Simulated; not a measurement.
Values are calculated unless marked as measured or tabulated.
All-electron atom: neutral livermorium in [Rn] 5f14 6d10 7s2 7p4 (a chosen configuration; the ground configuration is not known). Level of theory: scalar-relativistic Kohn-Sham, BLYP, spin-unpolarised, spherical densities, finite nucleus; Fermi nuclear charge, rms radius 6.12 fm (estimated from 0.836 A^(1/3) + 0.57 fm) (a radial shooting solver on a logarithmic mesh with Libxc functionals).

Radial electron density D(r) = 4 pi r^2 rho(r):

```
   r/bohr * D(r) (the largest magnitude, 247, reaches the edge; | marks zero)
0.0005084 |         *
0.0007001 |             *
0.0009642 |                 *
 0.001328 |                       *
 0.001829 |                             *
 0.002518 |                                   *
 0.003468 |                                        *
 0.004776 |                                         *
 0.006524 |                                       *
 0.008985 |                                   *
  0.01237 |                                  *
  0.01704 |                                        *
  0.02347 |                                                   *
  0.03232 |                                                     *
   0.0445 |                                            *
  0.06129 |                                             *
   0.0844 |                                                      *
   0.1162 |                                            *
   0.1601 |                                      *
   0.2204 |                                         *
   0.3035 |                      *
    0.418 |                  *
   0.5757 |               *
   0.7928 |        *
    1.083 |    *
    1.492 |  *
    2.054 |*
    2.829 |*
    3.895 *
    5.364 *
    7.387 *
    10.17 *
```

D(r) has 5 maxima, at r = 0.00463, 0.0291, 0.0858, 0.202, 0.460 bohr, and minima at 0.0113, 0.0522, 0.147, 0.380 bohr, inside which lie 1.76, 10.45, 30.32, 62.92 electrons.

Run time: the run behind this needed 0.21 s of wall time on one thread (processor not recorded).
